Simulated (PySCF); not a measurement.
# A single-point calculation

[Yb(mal)]2+ (singlet in the valence; each metal's 4f electrons, 13 of them, lie in its core potential, out of spins and levels). PySCF 2.14.0, RKS CAM-B3LYP, Yb lcecp-1-SVP with ECP59, O def2-SVP, C def2-SVP, H def2-SVP; non-relativistic Hamiltonian with scalar-relativistic core potentials where named; density fitting; no spin-orbit coupling. Purpose: level CAM-B3LYP.

```python
mol = gto.M(atom='''
Yb    -0.00000    -0.00000    -0.45095
O      1.29275    -0.00000     1.07013
O     -1.29275     0.00000     1.07013
C      1.21620    -0.00000     2.37283
C     -1.21620     0.00000     2.37283
C      0.00000    -0.00000     3.05056
H      2.17782    -0.00000     2.90838
H     -2.17782     0.00000     2.90838
H     -0.00000    -0.00000     4.14348''',
    basis={'Yb': 'lcecp-1-SVP', 'O': 'def2-SVP', 'C': 'def2-SVP', 'H': 'def2-SVP'},
    ecp={'Yb': 'lcecp-1-SVP'},
    charge=2, spin=0)
mf = dft.RKS(mol, xc='CAMB3LYP')
mf.grids.atom_grid = (75, 302)  # f atoms: unpruned, at least (60, 302)
mf = mf.density_fit()  # fitting sets: Yb AutoAux, O def2-universal-JKFIT, C def2-universal-JKFIT, H def2-universal-JKFIT
mf.conv_tol = 1e-08; mf.max_cycle = 55
mf.kernel(dm0)  # dm0: converged density of the relaxed state
mf.nuc_grad_method().kernel()
```

Run from Python with OMP_NUM_THREADS=2; the lines above give its settings. Where DIIS fails, smearing, a level shift and second-order steps follow.
It took 9.9 s on 2 threads of Arm Neoverse V1, with other jobs on the host, from an already converged density.

Question: Where do the frontier levels lie, over both spins?

Answer: HOMO -18.27 eV, LUMO -11.83 eV. The 4f levels lie in the core potential and are missing.

Question: What does the SCF print?

Answer: 
```
init E= -305.055233152233
cycle= 1 E= -305.056510754214  delta_E= -0.00128  |g|= 0.0485  |ddm|= 0.163
cycle= 2 E= -305.05606754815  delta_E= 0.000443  |g|= 0.0699  |ddm|= 0.0818
cycle= 3 E= -305.056962341143  delta_E= -0.000895  |g|= 0.00459  |ddm|= 0.0485
cycle= 4 E= -305.056967424832  delta_E= -5.08e-06  |g|= 0.00183  |ddm|= 0.00563
cycle= 5 E= -305.056968445577  delta_E= -1.02e-06  |g|= 0.000266  |ddm|= 0.00242
cycle= 6 E= -305.056968474601  delta_E= -2.9e-08  |g|= 0.000102  |ddm|= 0.000498
cycle= 7 E= -305.056968478523  delta_E= -3.92e-09  |g|= 3.07e-05  |ddm|= 0.000167
Extra cycle  E= -305.056968478811  delta_E= -2.88e-10  |g|= 2.66e-05  |ddm|= 5.98e-05
converged SCF energy = -305.056968478811
```

Question: What are the Mulliken charges and spins?

Answer: 
```
atom  charge (e)  spin (e)
 Yb1       1.793     0.000
  O2      -0.393     0.000
  O3      -0.393     0.000
  C4       0.321     0.000
  C5       0.321     0.000
  C6      -0.095     0.000
  H7       0.155     0.000
  H8       0.155     0.000
  H9       0.134     0.000
```
The spin of the 4f electrons in the core isn't counted.

Question: What forces act on the atoms (eV/Å)?

Answer: 
```
Yb   0.00  0.00 -0.04
O   -0.01  0.00 -0.10
O    0.01  0.00 -0.10
C   -0.05  0.00  0.16
C    0.05  0.00  0.16
C    0.00  0.00 -0.05
H   -0.02  0.00  0.00
H    0.02  0.00  0.00
H    0.00  0.00 -0.03
```
Forces carry noise of the integration grid, about 0.01 to 0.03 eV/Å.

The geometry was relaxed with PBE0 (Yb lcecp-1-SVP with ECP59, O def2-SVP, C def2-SVP, H def2-SVP).

An lcecp potential fixes the number of 4f electrons, so in runs with it no electron can move into or out of that shell.
